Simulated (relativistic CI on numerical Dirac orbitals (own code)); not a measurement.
What each ingredient does to the levels of Sg²⁴⁺

Base calculation: Dirac-Coulomb-Breit CI, separate exchange-only KLI orbitals for each configuration, a model potential for QED, unscaled Slater integrals.

Configuration list (outside the closed core [Xe] 4f14): 5d10 5f2 6s2, 5d10 5f3 6s, 5d10 5f2 6s 6p, 5d10 5f 6s2 6p, 5d10 5f2 6s 6d, 5d10 5f 6s2 5g, 5d10 5f 6s 6p2, 5d9 5f3 6s2, 5d10 5f3 6d, 5d10 5f2 6s 6f, 5d10 6s2 6p2, 5d10 6s 6p3, 5d10 6s 6p2 6d, 5d10 6s2 6d2, 5d10 6s 6p 6d2, 5d10 6s 6d3. Double excitations out of closed p, d and f shells are left out; levels of such configurations are missing from the list, as are those of other unlisted configurations, and high levels can miss mixing partners.

Variants: (1) valence Slater integrals scaled by 0.9; (2) QED terms removed; (3) only the first 3 configurations. Shifts of the energy above 5d10 5f2 6s2 3H_4, in cm⁻¹, for the lowest level and the first level of each name with at least 55 % of one term (blank where a level changes its place among those of its configuration and J or its character, or is not in the variant):

| Level | Base | Δ(1) | Δ(2) | Δ(3) |
| --- | --- | --- | --- | --- |
| 5d10 5f2 6s2 3H_4 | 0.0 | 0.0 | 0.0 | 0.0 |
| 5d10 5f2 6s2 3F_2 | 14568.5 | -1213.6 | -7.7 | +571.6 |
| 5d10 5f3 6s 5I°_4 | 21791.9 | +3056.4 | +4860.8 | -226.7 |
| 5d10 5f2 6s2 3H_5 | 41090.1 | +181.6 | -152.1 | -63.7 |
| 5d10 5f2 6s2 3F_3 | 49821.8 | -648.4 | -152.3 | +247.7 |
| 5d10 5f2 6s2 3P_0 | 55059.3 | -4833.5 | -19.1 | +1362.8 |
| 5d10 5f3 6s 5I°_6 | 62158.4 | +3231.7 | +4710.3 | -225.2 |
| 5d10 5f3 6s 5G°_2 | 64425.0 | -698.9 | +4842.4 | +496.6 |
| 5d10 5f2 6s2 3H_6 | 66378.5 | -1387.0 | -189.4 | +149.4 |
| 5d10 5f3 6s 5I°_7 | 81281.7 | +2304.9 | +4670.9 | -159.6 |
| 5d10 5f2 6s2 3P_1 | 81979.5 | -3785.4 | -149.4 | +870.4 |
| 5d10 5f2 6s2 3F_4 | 94025.9 | -751.4 | -305.8 | +138.0 |
| 5d10 5f3 6s 5G°_4 | 96290.5 | +1.3 | +4705.9 | +259.1 |
| 5d10 5f3 6s 3G°_3 | 97039.4 | -686.9 | +4728.6 | +277.8 |

At this charge transitions that keep the count of f electrons are usually good to a few per cent. Terms inside the open d or f shell come out 10 to 20 % too wide with unscaled integrals. Levels that differ in their count of f electrons can be misplaced by several ten thousand cm⁻¹, since the correlation energy of f electrons is missing or only estimated; rates across such gaps can be off by orders of magnitude.

Ionisation energy from one configuration of each of the two ions, the ground ones as tabulated or assumed: base 583.441 eV; valence Slater integrals scaled by 0.9 583.269 eV.

LS names give the leading component of a level, which can be under half, so a name can repeat, a term be missing and a line seem to break the LS rules.

Timing: 4 timed runs behind this needed 0.43 to 2.3 s of wall time each, on one thread of Arm Neoverse V2. The hosts were shared, so the times are rough.
